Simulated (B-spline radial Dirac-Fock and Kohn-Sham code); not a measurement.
The computed values come from a radial atomic solver: Dirac-Hartree-Slater photoionisation with all multipoles and Dirac-Fock thresholds. Kinetic energies are from the vacuum level. Open shells are spread statistically over j, without multiplet splitting. Without correlation, outer binding energies are uncertain by a few eV, most for open f shells.

Q: A free atom or ion in its tabulated ground configuration is ionised with 8230 eV photons and gives these photoelectron lines. Identify it and assign the lines.

```
kinetic energy (eV)  relative cross section
              194.3                    20.7
             1987.9                    62.2
             2701.2                    78.1
             3028.1                   100.0
             5826.1                     5.6
             6047.3                     7.5
             6548.6                    17.6
             6891.9                    16.1
             6978.1                    20.6
             7431.1                     5.6
             7455.0                     6.7
             7608.5                     1.7
             7704.0                     2.2
             7836.9                     4.7
             7977.3                     3.6
             7997.0                     4.5
             8128.0                    0.42
             8152.8                    0.80
             8158.2                    0.88
             8161.5                     1.0
             8186.4                   0.037
             8187.8                   0.046
```

A: Db⁴⁺, [Rn] 5f14 6d1. Binding energies are hν less the kinetic energy: 3p1/2 8035.7 eV, 3p3/2 6242.1 eV, 3d3/2 5528.8 eV, 3d5/2 5201.9 eV, 4s 2403.9 eV, 4p1/2 2182.7 eV, 4p3/2 1681.4 eV, 4d3/2 1338.1 eV, 4d5/2 1251.9 eV, 4f5/2 798.9 eV, 4f7/2 775.0 eV, 5s 621.5 eV, 5p1/2 526.0 eV, 5p3/2 393.1 eV, 5d3/2 252.7 eV, 5d5/2 233.0 eV, 6p1/2 102.0 eV, 6p3/2 77.22 eV, 5f5/2 71.79 eV, 5f7/2 68.54 eV, 6d3/2 43.58 eV, 6d5/2 42.20 eV.

Q: A free atom or ion in its tabulated ground configuration is ionised with Cu Kα (8047.8 eV) photons and gives these photoelectron lines. Identify it and assign the lines.

| kinetic energy (eV) | relative cross section |
| --- | --- |
| 2781.1 | 49.8 |
| 3122.9 | 58.2 |
| 3417.8 | 100.0 |
| 6900.9 | 10.7 |
| 7042.4 | 8.9 |
| 7099.1 | 15.4 |
| 7345.4 | 3.4 |
| 7356.9 | 4.7 |
| 7781.7 | 2.3 |
| 7833.2 | 1.7 |
| 7844.3 | 3.0 |
| 7928.3 | 0.56 |
| 7930.0 | 0.77 |
| 7975.6 | 0.45 |

A: I⁵⁺, [Kr] 4d10 5s2. Binding energies are hν less the kinetic energy: 2s 5266.7 eV, 2p1/2 4924.9 eV, 2p3/2 4630.0 eV, 3s 1146.9 eV, 3p1/2 1005.4 eV, 3p3/2 948.7 eV, 3d3/2 702.4 eV, 3d5/2 690.9 eV, 4s 266.1 eV, 4p1/2 214.6 eV, 4p3/2 203.5 eV, 4d3/2 119.5 eV, 4d5/2 117.8 eV, 5s 72.23 eV.

Q: A free atom or ion in its tabulated ground configuration is ionised with 8160 eV photons and gives these photoelectron lines. Identify it and assign the lines.

```csv
kinetic energy (eV),relative cross section
1516.8,100.0
7280.3,7.1
7401.4,1.5
7411.5,2.8
7975.8,1.1
8014.2,0.22
8015.7,0.41
8066.9,0.0016
8067.0,0.0023
```

A: Mn⁵⁺, [Ar] 3d2. Binding energies are hν less the kinetic energy: 1s 6643.2 eV, 2s 879.7 eV, 2p1/2 758.6 eV, 2p3/2 748.5 eV, 3s 184.2 eV, 3p1/2 145.8 eV, 3p3/2 144.3 eV, 3d3/2 93.13 eV, 3d5/2 92.97 eV.

Q: A free atom or ion in its tabulated ground configuration is ionised with 4000 eV photons and gives these photoelectron lines. Identify it and assign the lines.

```
kinetic energy (eV)  relative cross section
             2838.8                    98.6
             2979.8                    53.1
             2996.9                   100.0
             3752.6                    15.9
             3799.3                     7.2
             3801.8                    13.6
             3869.4                    0.34
             3869.8                    0.49
```

A: Ni⁶⁺, [Ar] 3d4. Binding energies are hν less the kinetic energy: 2s 1161.2 eV, 2p1/2 1020.2 eV, 2p3/2 1003.1 eV, 3s 247.4 eV, 3p1/2 200.7 eV, 3p3/2 198.2 eV, 3d3/2 130.6 eV, 3d5/2 130.2 eV.

Q: A free atom or ion in its tabulated ground configuration is ionised with 927 eV photons and gives these photoelectron lines. Identify it and assign the lines.

```tsv
kinetic energy (eV)	relative cross section
702.7	96.7
761.6	50.9
762.5	100.0
888.8	10.4
897.5	0.68
897.6	1.3
```

A: P²⁺, [Ne] 3s2 3p1. Binding energies are hν less the kinetic energy: 2s 224.3 eV, 2p1/2 165.4 eV, 2p3/2 164.5 eV, 3s 38.19 eV, 3p1/2 29.47 eV, 3p3/2 29.40 eV.

Cost: 3 of the runs behind this took 1.5 to 8.7 s of wall time each, on one thread of Arm Neoverse V1 or Intel Xeon 6975P-C (Granite Rapids). The hosts were shared with other jobs, which can slow a run.
